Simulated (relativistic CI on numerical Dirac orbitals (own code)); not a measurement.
## Level scheme of At22+

These numbers are calculated, not measured: Dirac-Coulomb-Breit CI, KLI orbitals optimised for each configuration, model QED, unscaled Slater integrals (own radial code, finite nucleus).

Configuration list (outside the closed core [Kr] 4d10): 4f14 5s2 5p, 4f14 5s 5p2, 4f14 5s2 5d, 4f14 5s 5p 5d, 4f14 5s2 5f, 4f13 5s2 5p2, 4f14 5s 5p 5f, 4f14 5s2 5g, 4f14 5p2 5d, 4f14 5s2 6s, 4f14 5s 5d2, 4f14 5s 5p 5g, 4f13 5s2 5p 5d, 4f14 5s2 6p, 4f14 5p2 6s, 4f14 5s 5p 6s, 4f14 5s2 6d, 4f14 5s 5d 6s, 4f14 5s 5p 6p, 4f14 5p3, 4f13 5p4, 4f14 5p 5d2, 4f14 5d3, 4f14 5d2 5f, 4f13 5p2 5d2, 4f14 5p 5f2, 4f14 5d 5f2, 4f14 5f3, 4f13 5p2 5f2, 4f14 5p2 5f, 4f13 5p3 5f, 4f14 5s 5d 5f. Double excitations out of closed p, d and f shells are left out; levels of such configurations are missing from the list, as are those of other unlisted configurations, and high levels can miss mixing partners. These lack a partner that the ground configuration has and come out too high: 4f13 5s2 5p 5d, 4f14 5s2 5g, 4f14 5s2 6s, 4f14 5s2 6p, 4f14 5s2 6d.

The lowest level is 4f14 5s2 5p 2P°_1/2, with 99 % of that term; Hund's rules for 4f14 5s2 5p give 2P° with J = 1/2, in agreement.

```csv
No.,Configuration,Term,J,E (cm⁻¹),%,Lifetime (s)
1,4f14 5s2 5p,2P°,1/2,0,99,
2,4f14 5s2 5p,2P°,3/2,320307,99,3.17e-06
3,5s 5p2(3P),4P,1/2,418685,62,6.99e-11
4,5s 5p2(3P),4P,3/2,681811,92,4.89e-10
5,5s 5p2(1D),2D,5/2,719591,54,1.48e-10
6,5s 5p2(1D),2D,3/2,772035,67,7.08e-12
7,5s 5p2(3P),2P,1/2,787183,71,3.36e-12
8,4f13 5p2(1S),2F°,7/2,866767,35,4.03e-06
9,4f13 5p2(1S),2F°,5/2,922673,39,1.53e-06
10,5s 5p2(3P),4P,5/2,1009059,48,3.43e-07
11,4f14 5s2 5d,2D,3/2,1020387,88,1.87e-12
12,4f14 5s2 5d,2D,5/2,1101410,77,2.98e-12
13,5s 5p2(1S),2S,1/2,1106731,69,5.06e-12
14,5s 5p2(3P),2P,3/2,1126508,60,2.22e-12
15,4f13 5p2(3P),4F°,9/2,1164477,55,3.18e-06
16,4f13 5p2(3P),2F°,5/2,1171542,44,2.62e-08
17,4f13 5p2(3P),2G°,7/2,1181602,42,9.69e-08
18,4f13 5p2(1D),2P°,3/2,1186941,57,2.12e-10
19,4f13 5p2(1D),2H°,11/2,1187304,64,4.02e-05
20,4f13 5p2(1D),2D°,5/2,1193024,72,3.50e-08
21,4f14 5p3,2P°,3/2,1198012,41,7.09e-12
22,4f13 5p2(1D),2F°,7/2,1199482,66,1.76e-07
23,4f13 5p2(1D),2G°,9/2,1204009,68,1.78e-05
24,4f13 5p2(3P),4F°,3/2,1211085,73,8.56e-10
25,4f13 5p2(3P),4G°,7/2,1227528,43,9.21e-08
26,4f13 5p2(3P),4G°,5/2,1232305,53,6.66e-08
27,4f13 5p2(1D),2P°,1/2,1236735,67,2.01e-09
28,4f13 5p2(1D),2H°,9/2,1240703,61,3.87e-05
29,4f13 5p2(1D),2D°,3/2,1252748,67,1.72e-09
30,4f13 5p2(1D),2G°,7/2,1254524,59,6.59e-07
```

Energies count from the lowest computed level; ° marks odd parity; lifetimes are radiative, by E1, M1, E2, M2, E3 decay to levels of this space only. Percentages are summed over parent terms; the parents shown are those of the largest component, closed shells are left out there.

The mean weight of the leading LS term, summed over parents, in these 30 levels is 63 %, and that of the leading jj configuration (from the same eigenvectors) 96 %, so jj coupling describes them better and the LS labels are nominal.

At this charge energies of transitions that change n are usually good to better than 1 %, and those within a shell (Δn = 0) to a few per cent.

LS names give the leading component of a level, which can be under half, so a name can repeat, a term be missing and a line seem to break the LS rules.

The calculation behind this took 5.1 s on one thread of Intel Xeon 6975P-C (Granite Rapids). The host was shared, so the time is rough.
